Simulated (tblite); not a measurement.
Species: C8H11Cl.
SMILES with atom numbers: `[Cl:1][C:2]1=[C:3]=[CH:4][CH2:5][CH2:6][CH2:7][CH2:8][CH2:9]1` (hydrogens: H10 on C4; H11, H12 on C5; H13, H14 on C6; H15, H16 on C7; H17, H18 on C8; H19, H20 on C9)

Geometry (GFN2-xTB, Å), atoms numbered from 1 in this order:
```xyz
20
C8H11Cl angstrom
Cl     1.2593    2.0639    2.2608
C      0.9076    1.4378    0.6686
C     -0.2146    1.6846    0.0619
C     -1.3345    1.4668   -0.5578
C     -2.0531    0.1611   -0.3263
C     -1.1420   -0.8844    0.3238
C      0.1134   -1.2114   -0.5126
C      1.4577   -0.9289    0.1751
C      1.9357    0.5293    0.0588
H     -1.7707    2.1643   -1.2571
H     -2.9311    0.3251    0.3052
H     -2.4079   -0.2051   -1.2937
H     -1.7266   -1.7939    0.4754
H     -0.8452   -0.5248    1.3090
H      0.0932   -2.2732   -0.7662
H      0.0806   -0.6577   -1.4518
H      2.2219   -1.5635   -0.2801
H      1.3896   -1.2022    1.2295
H      2.8918    0.6424    0.5697
H      2.0699    0.7806   -0.9951
```

Computed with GFN2-xTB (tblite): harmonic, unscaled wavenumbers at the GFN2-xTB geometry, gas phase. The method is semi-empirical: single wavenumbers can be off by several per cent or more. One conformer, not necessarily the lowest.

Harmonic wavenumbers (cm⁻¹): 81.9, 110.2, 187.1, 243.2, 254.0, 277.0, 351.9, 385.0, 417.4, 468.4, 515.0, 612.3, 629.3, 762.6, 785.9, 851.1, 878.1, 922.0, 925.8, 974.4, 1024.0, 1040.5, 1074.5, 1085.7, 1125.5, 1141.0, 1173.0, 1186.9, 1216.4, 1225.4, 1260.1, 1310.2, 1320.2, 1330.4, 1345.6, 1366.4, 1425.9, 1456.6, 1465.4, 1482.8, 1484.9, 1494.4, 2038.0, 2941.6, 2961.4, 2963.7, 2969.9, 2975.8, 2984.1, 2990.5, 2996.8, 3001.4, 3008.5, 3061.8.

A = 2014, B = 1102, C = 857.5 MHz; mass 142.055 u (most abundant isotopes); point group C1, symmetry number 1.

Task: What is the zero-point energy?

Result: Half the sum of the wavenumbers: 36781 cm⁻¹ = 440.00 kJ/mol.

Task: Entropy at 400 K, 1 bar (ideal gas, RRHO, classical rotation)?

Result: Translation 176.78, rotation 127.15, vibration 131.17: S = 435.1 J/(mol K).

Task: And Cp and H(400 K) − H(0)?

Result: Cp = 195.77 J/(mol K), of which vibrations give 162.51 (their classical limit is 54 R = 449.0); H(400 K) − H(0) = 43.26 kJ/mol without the zero-point energy, 29.96 from vibrations.

Task: Blend soft modes into free rotors: weight 1/[1 + (100 cm⁻¹/ν̃)⁴] for the oscillator and the rest for a rotor with moment μB/(μ + B), μ = h/(8π²ν), B = 10⁻⁴⁴ kg m². What vibrational entropy results?

Result: 126.67 J/(mol K) in place of 131.17, which changes −T·S at 400 K by +1.80 kJ/mol.

Task: Which modes carry the vibrational entropy at 400 K?

Result: 81.9 cm⁻¹: 18.51; 110.2 cm⁻¹: 16.06; 187.1 cm⁻¹: 11.76; 243.2 cm⁻¹: 9.69; 254.0 cm⁻¹: 9.35; 277.0 cm⁻¹: 8.68 J/(mol K); the other 48 give 57.13 together.

Task: How do the functions run with temperature in this model?

Result: 
```csv
T (K),S (J/(mol K)),Cp (J/(mol K)),H − H(0) (kJ/mol),G − H(0) (kJ/mol),ln q(vib)
150,306.9,85.7,8.34,-37.69,1.59
250,360.3,127.7,18.97,-71.09,3.53
298.15,384.6,149.6,25.64,-89.03,4.53
600,529.3,269.2,90.20,-227.35,11.40
900,653.0,339.9,182.49,-405.23,18.36
```

q(vib) and H(0) count from the zero-point level.

Hindered rotation and anharmonicity are outside this model. Other conformers, if any are populated, would add a mixing term that is left out. The structure is chiral; the term R ln 2 for an equal mix with its mirror image is left out.

The GFN2-xTB harmonic vibrations run behind this (20 atoms in its input) took 0.66 s (wall time) on one thread of Arm Neoverse V2, with a peak memory of 0.18 GiB. The host was shared with other jobs.
